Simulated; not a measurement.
The neptunium ion Np7+, configuration [Hg] 5f1 6p4 7d1 (not the ground configuration).

Method: scalar-relativistic Kohn-Sham, SCAN, spin-unpolarised, spherical densities, finite nucleus; meta-GGA in the generalised Kohn-Sham scheme; Fermi nuclear charge, rms radius 5.7436 fm; computed with a radial shooting solver on a logarithmic mesh with Libxc functionals.

Energy parts (eV):
| part | energy |
|---|---|
| total | -782051.84 |
| kinetic | 922791.50 |
| electron-nucleus | -1973591.44 |
| Hartree | 281772.86 |
| exchange-correlation | -13024.76 |

Orbitals (lengths in bohr, moments of r in powers of bohr; r(90%) holds 90 % of the orbital's charge):
orbital  occ.  eigenvalue (eV)       <r^4>  r(90%)      <r^2>
1s          2        -119255.1   1.852e-07  0.0249  0.0002540
2s          2        -22512.66  0.00002519  0.0881   0.003786
2p          6        -18657.89  0.00002318  0.0862   0.003405
3s          2        -5799.175   0.0008862   0.214    0.02423
3p          6        -4727.414    0.001067   0.224    0.02610
3d         10        -3807.809   0.0008274   0.211    0.02179
4s          2        -1572.881     0.01777   0.449     0.1115
4p          6        -1221.470     0.02476   0.489     0.1304
4d         10        -870.7513     0.03111   0.520     0.1423
4f         14        -502.4810     0.03521   0.537     0.1408
5s          2        -430.5248      0.3137   0.918     0.4743
5p          6        -320.8109      0.5063    1.04     0.5978
5d         10        -204.5176      0.9660    1.22     0.8081
6s          2        -139.3572       5.469    1.88      1.997
6p          4        -107.7427       9.725    2.17      2.658
5f          1         -95.9083       3.563    1.71      1.476
7d          1         -40.3446       254.7    4.87      13.89

The highest occupied level is 7d at -40.345 eV. Summed over all electrons, <r^2> = 47.46 bohr^2, which gives a Langevin (diamagnetic) susceptibility term of -37.6 x 10^-6 cm^3/mol. The electron density at the nucleus is 7.464e+06 e/bohr^3 (large components only). The density falls to 0.001 e/bohr^3 at r = 4.50 bohr.

The run behind this took 0.22 s of wall time on one thread (processor not recorded).
